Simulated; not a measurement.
The neptunium ion Np23+, 70 electrons, occupied as [Xe] 4f14 5d2.

All-electron calculation, non-relativistic Kohn-Sham, LDA (Slater exchange, Perdew-Wang correlation), spin-unpolarised, spherical densities, point nucleus; relativity is left out, which matters for an element this heavy. Program: a radial shooting solver on a logarithmic mesh with Libxc functionals.

Energy parts (eV):
| part | energy |
|---|---|
| total | -711047.29 |
| kinetic | 710877.82 |
| electron-nucleus | -1648515.59 |
| Hartree | 237771.93 |
| exchange-correlation | -11181.45 |

Orbitals (lengths in bohr, moments of r in powers of bohr):
1s: occ. 2; eigenvalue (eV) -103226.2; <r^4> 3.143e-07
2s: occ. 2; eigenvalue (eV) -18394.53; <r^4> 0.00004906
2p: occ. 6; eigenvalue (eV) -17825.58; <r^4> 0.00003037
3s: occ. 2; eigenvalue (eV) -5049.576; <r^4> 0.001569
3p: occ. 6; eigenvalue (eV) -4770.085; <r^4> 0.001358
3d: occ. 10; eigenvalue (eV) -4247.043; <r^4> 0.0008636
4s: occ. 2; eigenvalue (eV) -1665.276; <r^4> 0.02957
4p: occ. 6; eigenvalue (eV) -1535.583; <r^4> 0.03018
4d: occ. 10; eigenvalue (eV) -1293.480; <r^4> 0.03076
4f: occ. 14; eigenvalue (eV) -957.9001; <r^4> 0.02947
5s: occ. 2; eigenvalue (eV) -730.2598; <r^4> 0.3949
5p: occ. 6; eigenvalue (eV) -675.8718; <r^4> 0.4426
5d: occ. 2; eigenvalue (eV) -577.9108; <r^4> 0.5620

The highest occupied level is 5d at -577.91 eV. The density falls to 0.001 e/bohr^3 at r = 1.67 bohr. Virial ratio -V/T = 2.00024. Summed over all electrons, <r^2> = 10.69 bohr^2, which gives a Langevin (diamagnetic) susceptibility term of -8.46 x 10^-6 cm^3/mol. For comparison, the ionisation energy in NIST's Atomic Spectra Database is 596 eV (theoretical). In exact Kohn-Sham theory the highest level is minus the ionisation energy; the functional's error, spin-orbit coupling or QED terms that a run lacks, the filling of open shells and the uncertainty of a tabulated value can all part the two. The electron density at the nucleus is 5.801e+05 e/bohr^3.

Beside tabulated values, note that spin-unpolarised runs miss the spin-polarisation part of the exchange energy of open shells.

Cost: the calculation behind this took 0.09 s of wall time on one thread (processor not recorded).
